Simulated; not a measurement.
Reaction (isomerisation): `O=[C]1C[CH2][AlH]1` → `C#C[O][AlH][CH3]`

Program: an electronic-structure code. Geometries: PBE0-D4/def2-TZVP. ΔE: electronic, gas phase. CCSD(T)/CBS adds triple-zeta CCSD(T) − MP2 to the extrapolated MP2 energy (def2 sets, frozen cores). DFT in def2-TZVPP. HSE06 is defined as in plane-wave codes. One conformer a species, not always the lowest.

```json
{"level": "PBE-D4", "ΔE (kJ/mol)": "-33.7", "difference from CCSD(T)/CBS": "31.2"}
{"level": "BLYP", "ΔE (kJ/mol)": "-68.4", "difference from CCSD(T)/CBS": "-3.5"}
{"level": "r2SCANh", "ΔE (kJ/mol)": "-55.1", "difference from CCSD(T)/CBS": "9.8"}
{"level": "HSE06", "ΔE (kJ/mol)": "-39.8", "difference from CCSD(T)/CBS": "25.1"}
{"level": "BHLYP", "ΔE (kJ/mol)": "-74.7", "difference from CCSD(T)/CBS": "-9.8"}
{"level": "CAM-B3LYP", "ΔE (kJ/mol)": "-69.6", "difference from CCSD(T)/CBS": "-4.7"}
{"level": "RPA@PBE/def2-TZVPP", "ΔE (kJ/mol)": "-45.6", "difference from CCSD(T)/CBS": "19.3"}
{"level": "HF/def2-SVP", "ΔE (kJ/mol)": "-80.3", "difference from CCSD(T)/CBS": "-15.4"}
{"level": "CCSD/def2-SVP", "ΔE (kJ/mol)": "-54.0", "difference from CCSD(T)/CBS": "10.9"}
{"level": "MP2/def2-TZVPP", "ΔE (kJ/mol)": "-70.1", "difference from CCSD(T)/CBS": "-5.2"}
{"level": "CCSD(T)/CBS", "ΔE (kJ/mol)": "-64.9", "difference from CCSD(T)/CBS": "0"}
```

Largest T1 diagnostic among the species: 0.015.

In def2-TZVPP, CCSD(T) changes the Hartree–Fock value by +31.1 kJ/mol (the triples alone add +5.2 kJ/mol) and MP2 changes it by +22.2 kJ/mol. The D4 term adds +3.9 kJ/mol with B3LYP and +1.7 kJ/mol with PBE0; it sums over pairs of atoms, weighted by their polarisabilities, and B3LYP, whose exchange is more repulsive, gets the larger term.

B3LYP here is the variant with VWN-RPA as its local correlation; programs differ in this.

CCSD(T)/CBS has its own doubt, a few kJ/mol and more with outer-core shells, so smaller differences from it don't rank the levels.

Wall times of runs on species here (10 atoms): PBE-D4/def2-TZVPP single point (2 runs), 3.6 to 4.2 s each; PBE0-D4/def2-TZVPP single point (2 runs), 4.3 to 4.9 s each; CCSD(T)/def2-SVP single point (2 runs), 6 to 9.5 s each; PBE0-D4/def2-TZVP relaxation (2 runs), 41 to 43 s each; PBE0-D4/def2-TZVP vibrational analysis (2 runs), 3.7 to 4 min each; CCSD(T)/def2-TZVPP single point (2 runs), 5.8 to 9.4 min each. They ran on 2 threads of Arm Neoverse V1 or Intel Xeon Platinum 8259CL. The hosts were shared, and the program was a development build.
